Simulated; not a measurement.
Fm3+, configuration [Rn] 5f11. Method: Dirac Kohn-Sham, LDA (Slater exchange, Perdew-Wang correlation), spin-unpolarised, spherical densities, point nucleus; open shells are shared between the two j in proportion to 2j + 1; computed with a radial shooting solver on a logarithmic mesh with Libxc functionals.

Spin-orbit splittings of the eigenvalues, e(l+1/2) - e(l-1/2), with zeta = 2 splitting/(2l+1) and mean radii in bohr:

| shell | occ. | splitting (eV) | zeta (eV) | <r> j=l-1/2 | <r> j=l+1/2 |
|---|---|---|---|---|---|
| 2p | 6 | 5850 | 3900 | 0.03950 | 0.05090 |
| 3p | 6 | 1377 | 918.3 | 0.1208 | 0.1412 |
| 3d | 10 | 264.3 | 105.7 | 0.1211 | 0.1270 |
| 4p | 6 | 374.2 | 249.5 | 0.2760 | 0.3150 |
| 4d | 10 | 66.30 | 26.52 | 0.3086 | 0.3197 |
| 4f | 14 | 18.42 | 5.263 | 0.3023 | 0.3076 |
| 5p | 6 | 97.63 | 65.08 | 0.5834 | 0.6653 |
| 5d | 10 | 14.43 | 5.771 | 0.7267 | 0.7546 |
| 5f | 11 | 2.092 | 0.5976 | 1.049 | 1.081 |
| 6p | 6 | 15.81 | 10.54 | 1.371 | 1.621 |
| 6d | 0 | 1.164 | 0.4658 | 2.235 | 2.333 |
| 6f | 0 | 0.06606 | 0.01887 | 4.834 | 4.889 |
| 7p | 0 | 2.698 | 1.799 | 3.330 | 3.792 |

The calculation behind this took 0.33 s (wall time) on one thread (processor not recorded).
